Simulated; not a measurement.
`[Cl][SnH]([Cl])[Cl]` + `C[S][Hf]([S]C)([S]C)[S]C` → `C[S][SnH]([Cl])[Cl]` + `C[S][Hf]([Cl])([S]C)[S]C`  (redistribution)

Gas-phase electronic energies from the program, PBE0-D4/def2-TZVP geometries. CCSD(T)/CBS is the MP2 limit (def2-TZVPP, def2-QZVPP) plus CCSD(T) − MP2 in def2-TZVPP, frozen cores. DFT in def2-TZVPP. Elements past krypton have def2 core potentials. For Hf, Sn outer-core shells are correlated without core-valence functions, which leaves a few kJ/mol of doubt a bond. One conformer a species, not always the lowest. Close contacts that the SMILES don't draw, and that count in the energies: H···Hf 2.72 Å in `C[S][Hf]([S]C)([S]C)[S]C`; H···Hf 2.72 Å in `C[S][Hf]([Cl])([S]C)[S]C`.

`[Cl][SnH]([Cl])[Cl]`:

Cartesian coordinates in Å:
```
Cl -0.827 -1.433 1.517
Sn -0.094 -0.012 -0.137
Cl 2.099 -0.544 -0.580
Cl -0.125 2.120 0.725
H -1.053 -0.132 -1.525
```

`C[S][Hf]([S]C)([S]C)[S]C`:

```xyz
21

C    -0.270    0.419   -2.331
S    -1.362   -0.436   -1.139
Hf   -0.123    0.453    0.736
S     2.197   -0.261    0.523
C     2.112   -1.976   -0.095
S    -0.192    2.865    0.863
C    -1.220    3.458   -0.521
S    -1.161   -0.438    2.720
C    -0.561   -2.152    2.532
H     0.268   -0.321   -2.922
H    -0.883    1.038   -2.984
H     0.475    1.065   -1.850
H     2.992   -2.144   -0.715
H     1.218   -2.150   -0.693
H     2.134   -2.672    0.743
H    -1.810    4.296   -0.155
H    -0.573    3.801   -1.328
H    -1.892    2.684   -0.888
H    -0.244   -2.383    1.512
H     0.274   -2.321    3.210
H    -1.382   -2.823    2.783
```

`C[S][SnH]([Cl])[Cl]`:

Cartesian coordinates in Å:
```
C -1.563 -0.411 0.142
S -0.108 -1.460 0.444
Sn 1.584 0.110 -0.052
Cl 1.285 1.975 1.300
Cl 1.233 0.923 -2.199
H -1.596 -0.075 -0.893
H -2.429 -1.041 0.341
H -1.578 0.442 0.820
H 3.172 -0.463 0.097
```

`C[S][Hf]([Cl])([S]C)[S]C`:

Z-matrix (Å, degrees):
```
Hf
S 1 2.401
S 1 2.408 2 108.8
S 1 2.416 2 105.7 3 116.7
Cl 1 2.350 2 113.2 3 -122.4
C 1 3.133 2 89.6 3 30.6
C 1 3.125 2 141.3 3 120.1
C 1 3.060 2 36.7 3 -176.6
H 6 1.089 1 118.6 2 144.2
H 6 1.089 1 130.6 2 -45.3
H 6 1.094 1 63.8 2 46.6
H 7 1.089 1 132.4 2 -83.9
H 7 1.094 1 63.6 2 -174.1
H 7 1.089 1 117.1 2 87.6
H 8 1.089 1 127.5 2 -84.4
H 8 1.097 1 61.9 2 -175.5
H 8 1.089 1 122.0 2 89.6
```

```csv
level,ΔE (kJ/mol)
B97M-V,-64.5
r2SCAN0-D4,-68.0
PBE-QIDH,-68.1
BLYP,-64.1
RPA@PBE/def2-TZVPP,-63.4
CCSD/def2-SVP,-63.8
MP2/def2-TZVPP,-68.0
HF/CBS(def2),-66.1
```

What does CCSD(T)/CBS give? (An estimate is asked.)

The program gave: -65.9 kJ/mol. The listed levels differ from it by 1.4, -2.1, -2.2, 1.8, 2.5, 2.1, -2.1, -0.2 kJ/mol.

Largest T1 diagnostic among the species: 0.015.

Leaving LDA and LC-ωPBE aside and taking each functional with its dispersion term where it has one, the values, not all of them listed here, spread over 5.7 kJ/mol, from ωB97M-V to BLYP-D4. At CCSD(T), def2-SVP lies +4.0 kJ/mol from the extrapolated value and def2-TZVPP +0.9 kJ/mol. From BLYP to BHLYP (50 % exact exchange), in def2-TZVPP and without D4, ΔE moves by −3.4 kJ/mol.

CCSD(T)/CBS has its own doubt, a few kJ/mol and more with outer-core shells, so smaller differences from it don't rank the levels.

Wall-clock times of runs on species here (5 to 21 atoms): LC-wPBE/def2-TZVPP single point (4 runs), 1.8 to 3.9 s each on 4 threads, plus one NVIDIA H100 GPU for 2 of the runs; BLYP-D4/def2-TZVPP single point (4 runs), 1.3 to 3.9 s each on 4 threads, plus one NVIDIA H100 GPU for 2 of the runs; B97M-V/def2-TZVPP single point (4 runs), 4.5 to 12 s each on 4 threads, plus one NVIDIA H100 GPU for 2 of the runs; wB97M-V/def2-TZVPP single point (4 runs), 5.5 to 14 s each on 4 threads, plus one NVIDIA H100 GPU for 2 of the runs; CCSD(T)/def2-TZVPP single point (4 runs), 13 to 52 s each on 2 to 4 threads, plus one NVIDIA H100 GPU for 3 of the runs; PBE0-D4/def2-TZVP relaxation (4 runs), 12 s to 1.8 min each on 4 threads, plus one NVIDIA H100 GPU for 2 of the runs. They ran on AMD EPYC 7R13 or Arm Neoverse V2 (where recorded). Some hosts and some GPUs were shared with other jobs. The program was a development build.
